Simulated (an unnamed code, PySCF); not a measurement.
Process, species as SMILES: C=CCC(C)(C)C [4,4-dimethylpent-1-ene] → [CH2]C(C)(C)CC=C + H atom (the C-H bond at the site shown breaks; other sites are not compared here)
Geometries: B3LYP-D3(BJ)/def2-TZVP minima from the unnamed code, one conformer each, not searched for the lowest. Frequencies are from the unnamed code or PySCF.

Wanted: bond dissociation energy (0 K, with B3LYP-D3(BJ) harmonic zero-point energies), in kcal/mol. Correlated levels leave the core frozen unless marked. UHF or UKS for open shells. No spin-orbit coupling. Non-relativistic. CBS marks a two-point X^-3 extrapolation of the correlation energy; Hartree-Fock from the larger set. [CCSD(T)-MP2]/basis is that difference in the basis named.

```csv
level,program,bond dissociation energy (kcal/mol)
HF/6-31G,unnamed code,73.0
BLYP/def2-TZVPD,unnamed code,95.4
BHLYP-D3(BJ)/def2-TZVPD,unnamed code + dftd3,96.9
B2GP-PLYP/def2-TZVPD,unnamed code,97.7
B2PLYP-D3(BJ)/def2-TZVPD,unnamed code + dftd3,97.9
CCSD(T)/STO-3G,unnamed code,115.6
"RI-MP2/CBS(cc-pVTZ,cc-pVQZ)+[CCSD(T)-MP2]/cc-pVTZ",unnamed code,100.9
```
